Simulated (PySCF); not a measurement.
Lowest empty level (eV) of eight compounds of closed-shell metals: PBE beside r2SCAN, computed with PySCF for isolated molecules in the bases named; differences from unrounded values. The eight are the first of their class met in an unordered collection, after screening for sound electronic states; none was chosen by its value. Each molecule has one DFT geometry for both levels.

```json
[
 {"molecule": "Al(F)(vinyl)2 (C₄H₆AlF), SMILES C=[CH][Al]([F])[CH]=C", "basis": "def2-TZVP", "r2SCAN": "-2.12", "PBE": "-2.31", "difference": "-0.20"},
 {"molecule": "Al(H)(OEt)(NH2) (C2H8AlNO), SMILES CC[O][AlH][NH2]", "basis": "def2-TZVP", "r2SCAN": "-0.21", "PBE": "-0.63", "difference": "-0.41"},
 {"molecule": "C2H6GaNO, SMILES C=[CH][Ga]([NH2])[OH]", "basis": "def2-TZVP", "r2SCAN": "-1.53", "PBE": "-1.70", "difference": "-0.18"},
 {"molecule": "Ga(F)(Me)(vinyl) (C3H6FGa), SMILES C=[CH][Ga]([CH3])[F]", "basis": "def2-TZVP", "r2SCAN": "-2.05", "PBE": "-2.24", "difference": "-0.18"},
 {"molecule": "AlFBr2, SMILES [Br][Al]([F])[Br]", "basis": "def2-TZVPD", "r2SCAN": "-2.09", "PBE": "-2.54", "difference": "-0.45"},
 {"molecule": "Al(Cl)(Me)(NHMe) (C₂H₇AlClN), SMILES C[NH][Al]([CH3])[Cl]", "basis": "def2-TZVP", "r2SCAN": "-0.38", "PBE": "-0.80", "difference": "-0.42"},
 {"molecule": "Al(H)2(nPr) (C3H9Al), SMILES CC[CH2][AlH2]", "basis": "def2-TZVP", "r2SCAN": "-1.71", "PBE": "-2.08", "difference": "-0.36"},
 {"molecule": "C2H7BeNS, SMILES C[N](C)[Be][SH]", "basis": "def2-TZVP", "r2SCAN": "-0.38", "PBE": "-0.88", "difference": "-0.50"}
]
```

PBE lies below r2SCAN in 8 and above it in 0 of the eight; the mean signed difference is -0.34 and the largest -0.50 eV.
